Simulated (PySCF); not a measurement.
Dipole moment and polarisability of TiCp*I3

Species: TiCp*I3, C₁₀H₁₅I₃Ti (singlet state).
Cartesian coordinates in Å at the PBE0-D3(BJ)/def2-SVP level; atoms count from 1:
```
atom  x, y, z in Å
Ti1   -0.004    0.106   -1.709
C2    -1.547   -2.227    0.389
C3    -0.700   -1.009    0.244
C4     0.725   -0.986    0.221
C5     1.604   -2.190    0.181
C6     1.145    0.375    0.321
C7     2.541    0.865    0.502
C8    -0.021    1.192    0.377
C9    -0.024    2.660    0.635
C10   -1.161    0.337    0.305
C11   -2.591    0.757    0.358
H12   -1.660   -2.460    1.461
H13   -1.100   -3.101   -0.103
H14   -2.550   -2.082   -0.033
H15    2.612   -1.941   -0.175
H16    1.196   -2.962   -0.487
H17    1.696   -2.631    1.188
H18    2.706    1.825   -0.007
H19    2.743    1.014    1.576
H20    3.279    0.152    0.112
H21    0.796    3.170    0.111
H22    0.099    2.843    1.716
H23   -0.963    3.129    0.315
H24   -2.717    1.798    0.036
H25   -2.981    0.666    1.386
H26   -3.216    0.129   -0.294
I27    2.302   -0.091   -2.887
I28   -0.942    2.301   -2.728
I29   -1.384   -1.682   -2.980
```

Level: wB97X-D/def2-SVPD (PySCF), static field, nuclei fixed, core orbitals frozen in the response. The polarisability tensor in these axes (au):

```
x   264.57   0.38  -0.11
y     0.38 264.96   0.82
z    -0.11   0.82 252.62
```

Task: Give the principal values, the mean and the anisotropy Δα = √{½[(α1 − α2)² + (α2 − α3)² + (α1 − α3)²]}.

Result: Principal values 252.57, 264.36 and 265.23 au; mean 260.72 au = 38.63 Å³ = 42.99 × 10⁻⁴⁰ C²·m²/J; Δα = 12.25 au (5 % of the mean).

Task: What is the dipole moment, and where does it point?

Result: (-0.02, -0.43, 6.33) D, 6.34 D in size, pointing from the negative to the positive side. Measured along this direction, the outermost atoms are I27, I28 and I29 at the negative end and H12 and H22 at the positive end.

Task: How large is μ²/3kT at 350 K beside α?

Result: In Gaussian units μ²/3kT = 277.31 Å³ against 38.63 Å³, a ratio of 7.18; the Debye molar polarisation (4π/3)N_A(α + μ²/3kT) is 797.0 cm³/mol, leaving out the vibrational part.

Task: Find the Langevin capture rate constant for NO+ (29.998 u) meeting this molecule (563.779 u), k = 2.342 × 10⁻⁹ cm³/s × √(α in Å³ / reduced mass in u).

Result: The reduced mass is 28.48 u, so k = 2.73 × 10⁻⁹ cm³/s. The formula leaves out the permanent dipole, which adds to the capture rate.

Task: Refractivity n − 1 of an ideal gas of it at 400 K and 1 atm, from the electronic α?

Result: N = p/kT = 1.8347 × 10¹⁹ cm⁻³, so n − 1 = 2π × N × 38.63 × 10⁻²⁴ cm³ = 4454 × 10⁻⁶ at long wavelengths.

Geometry: PBE0-D3(BJ)/def2-SVP; no solvent, vibrations or thermal averaging. Atoms past krypton carry effective core potentials; spin–orbit coupling is left out.

Run time: the TDDFT wB97X-D/def2-SVPD run behind this (29 atoms in its input) took 3.9 min of wall time on 2 threads of AMD EPYC 9R45, with a peak memory of 4.6 GiB. The host was shared, so the time is rough.
